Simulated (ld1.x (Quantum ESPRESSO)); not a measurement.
How hard is this nickel (Ni) PAW potential?

ld1.x (Quantum ESPRESSO) 7.5 input, shortened:

```
&input
   title='Ni', zed=28., rel=1, dft='PBE', iswitch=3,
   config='[Ar] 3d7 4s0 4p0'
 /
 &inputp
   pseudotype=3, lpaw=.true., tm=.true., lloc=-1, rcloc=1.40,
   nlcc=.true., new_core_ps=.true., rcore=0.82,
   which_augfun='PSQ', rmatch_augfun=0.90
 /
6
4S  1  0   0.00   0.00  1.40  1.70  0.0
4S  1  0   0.00  -1.50  1.40  1.70  0.0
4P  2  1   0.00   0.00  1.65  2.10  0.0
4P  2  1   0.00   0.20  1.65  2.10  0.0
3D  3  2   7.00   0.00  0.90  1.10  0.0
3D  3  2   0.00  -0.30  0.90  1.10  0.0
 &test
   configts(1)='3d7 4s0 4p0'
 /
```

The pseudo-atom Hamiltonian at the reference potential is diagonalised in spherical Bessel functions j_l(qr) that vanish at 20 bohr, with q² up to the cutoff. All-electron valence levels (Ry): 4s -2.4604, 4p -1.8705, 3d -3.4591.

Problem. How do the lowest levels (Ry) of each channel move with the cutoff, and are there ghosts?

Solution.

```csv
cutoff (Ry),s #1,s #2,p #1,d #1,d #2,f #1,f #2,Σ f·Δε (mRy)
8,-2.5003,-1.4889,-1.8701,-1.4177,-0.6765,-0.6189,-0.3864,14290.4
12,-3.6065,-2.4565,-1.8704,-1.5686,-0.7283,-0.6207,-0.3877,13233.6
21,-5.5061,-2.4600,-1.8705,-1.9918,-0.8475,-0.6216,-0.3884,10271.0
30,-5.8457,-2.4603,-1.8705,-2.4564,-0.9398,-0.6218,-0.3885,7019.0
40,-5.9280,-2.4604,-1.8705,-2.9976,-1.0186,-0.6219,-0.3885,3230.4
50,-5.9374,-2.4604,-1.8705,-3.2799,-1.0551,-0.6219,-0.3886,1254.8
70,-5.9399,-2.4604,-1.8705,-3.4405,-1.0792,-0.6219,-0.3886,130.1
90,-5.9402,-2.4604,-1.8705,-3.4576,-1.0839,-0.6219,-0.3886,11.0
110,-5.9402,-2.4604,-1.8705,-3.4579,-1.0843,-0.6219,-0.3886,8.9
160,-5.9402,-2.4604,-1.8705,-3.4590,-1.0844,-0.6219,-0.3886,0.9
200,-5.9402,-2.4604,-1.8705,-3.4590,-1.0844,-0.6219,-0.3886,0.6
400,-5.9402,-2.4604,-1.8705,-3.4591,-1.0844,-0.6219,-0.3886,0.0
```

Result: ghost state, extra bound levels that the all-electron valence spectrum of the same l lacks: s at -80.8 eV (a true bound ghost makes a file unfit for plane-wave use); 10 mRy is reached at 100 Ry and 1 mRy at 160 Ry.

Test run stopped at test 1 of 7 (negative rho).

The run behind this took 1.8 s of wall time on one thread (processor not recorded).
